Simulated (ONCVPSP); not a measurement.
# Varying the ONCV potential for Am

Base potential:

- Element: americium
- Generator: ONCVPSP 4.0.1
- Type: optimised norm-conserving Vanderbilt (ONCV)
- Functional: PBEsol
- Relativity: scalar-relativistic
- Frozen core: [Xe] 4f14 5d10 5f7
- Valence charge: 10
- Reference configuration: 6s2 6p6 7s2
- Partial waves: 6s+7s: rc 2.45 bohr, ncon 4, nbas 7, qcut 4.2 1/bohr, 3 projectors, debl 1.6 Ha; 6p: rc 2.30 bohr, ncon 4, nbas 9, qcut 5.3 1/bohr, 2 projectors, debl 3.1 Ha; d scattering state at 0.05 Ha: rc 2.20 bohr, ncon 3, nbas 7, qcut 5.2 1/bohr, local
- Local potential: the d channel
- Core correction: Teter function fitted to the true core (icmod 2), fcfact 0.3

Cutoffs, loose and tight: the cutoffs (Ha) at which the residual kinetic energy of the hardest occupied pseudo-wave falls to 1 and 0.1 mHa per electron. They do not see the model core or the augmentation charge, which bear on the density cutoff. Test errors are all-electron minus pseudo excitation energies from the reference, over the configurations 6s2 6p6 7s1; 6s2 6p6 7s0; 6s2 6p6 7s1.5; 6s2 6p6 7s0 7p2. A dash means not determined; rows that change the core or the reference have their own tests.

| change | outcome | cutoff, loose | cutoff, tight | bound ghosts | GHOST(+) flags above zero | largest test error (meV) |
| --- | --- | --- | --- | --- | --- | --- |
| base | generated | 9.4 Ha | 12 Ha | none | none | -208 |
| core correction Teter function fitted to the true core (icmod 2), fcfact 0.16 | generated | 9.4 Ha | 12 Ha | none | none | -223 |
| core correction Teter function fitted to the true core (icmod 2), fcfact 0.28 | generated | 9.4 Ha | 12 Ha | none | none | -213 |
| core correction Teter function fitted to the true core (icmod 2), fcfact 0.74 | generated | 9.4 Ha | 12 Ha | none | none | -70 |
| core correction Teter function fitted to the true core (icmod 2), fcfact 0.86 | generated | 9.4 Ha | 12 Ha | none | none | -68 |
| core correction Teter function fitted to the true core (icmod 2), fcfact 0.98 | generated | 9.4 Ha | 12 Ha | none | none | -66 |
| core correction Teter function fitted to the true core (icmod 2), fcfact 1.14 | generated | 9.4 Ha | 12 Ha | none | none | -65 |
| core correction Teter function fitted to the true core (icmod 2), fcfact 1.2 | generated | 9.4 Ha | 12 Ha | none | none | -65 |

Problem. What comes out with this change to the base: core correction Teter function fitted to the true core (icmod 2), fcfact 0.5?

Solution. outcome: generated; cutoff, loose: 9.4 Ha; cutoff, tight: 12 Ha; bound ghosts: none; GHOST(+) flags above zero: none; largest test error (meV): -97.

Problem. What comes out with this change to the base: core correction Teter function fitted to the true core (icmod 2), fcfact 0.6?

Solution. outcome: generated; cutoff, loose: 9.4 Ha; cutoff, tight: 12 Ha; bound ghosts: none; GHOST(+) flags above zero: none; largest test error (meV): -80.

Problem. What comes out with this change to the base: core correction Teter function fitted to the true core (icmod 2), fcfact 0.38?

Solution. outcome: generated; cutoff, loose: 9.4 Ha; cutoff, tight: 12 Ha; bound ghosts: none; GHOST(+) flags above zero: none; largest test error (meV): -172.

Reading the sweep of the fcfact (base included, trends over the rows without a ghost): The loose cutoff stays near 9.4 Ha. The median size of the test errors (rows with all tests solved) falls from 47.8 meV at 0.16 to 14.6 meV at 1.2.

Time and hardware: 11 timed runs behind this took 4.7 to 4.8 s of wall time each (median 4.7 s), on one thread (processor not recorded).
